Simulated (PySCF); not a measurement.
PySCF 2.14 output of an unrestricted M06-L calculation on a single atom or ion in cc-pVDZ-X2C (9s8p6d4f1g, 100 functions), with the spin-free X2C one-electron Hamiltonian (Gaussian nucleus):

```
SCF conv_tol = 1e-09
number electrons alpha = 52  beta = 47
    Y. Zhao and D. G. Truhlar.,  J. Chem. Phys. 125, 194101 (2006)
    Y. Zhao and D. G. Truhlar.,  J. Chem. Phys. 125, 194101 (2006)
    Y. Zhao and D. G. Truhlar.,  Theor. Chem. Acc. 120, 215 (2008)
cycle= 1 E= -33826.3764154124  delta_E= -0.0162  |g|= 0.0746  |ddm|= 0.384
cycle= 2 E= -33826.3717779679  delta_E= 0.00464  |g|= 0.184  |ddm|= 0.195
cycle= 3 E= -33826.3781387631  delta_E= -0.00636  |g|= 0.0151  |ddm|= 0.0868
cycle= 4 E= -33826.378240448  delta_E= -0.000102  |g|= 0.00355  |ddm|= 0.0283
cycle= 5 E= -33826.3782438824  delta_E= -3.43e-06  |g|= 0.000343  |ddm|= 0.00395
cycle= 6 E= -33826.3782450155  delta_E= -1.13e-06  |g|= 0.000305  |ddm|= 0.00303
cycle= 7 E= -33826.3782447478  delta_E= 2.68e-07  |g|= 0.000293  |ddm|= 0.000614
cycle= 8 E= -33826.3782423357  delta_E= 2.41e-06  |g|= 0.000104  |ddm|= 0.00894
cycle= 9 E= -33826.3782421545  delta_E= 1.81e-07  |g|= 2.55e-05  |ddm|= 0.00315
cycle= 10 E= -33826.3782421549  delta_E= -4.51e-10  |g|= 2.76e-06  |ddm|= 0.000391
converged SCF energy = -33826.3782421549  <S^2> = 8.7552298  2S+1 = 6.001743
```

The run itself started from symmetry-adapted Hartree-Fock orbitals and held the occupation by maximum overlap, on a logarithmic radial grid, so the iterations belong to that start.

Which element, charge and spin multiplicity is this?

Es (einsteinium, neutral), multiplicity 6; the state was [Rn] 5f11 6d2, one real determinant (an excited configuration).

⟨L²⟩ = 46.08 against 90 for a pure M term, so this real determinant mixes terms. Spin-orbit coupling, absent here, splits the open shell strongly.
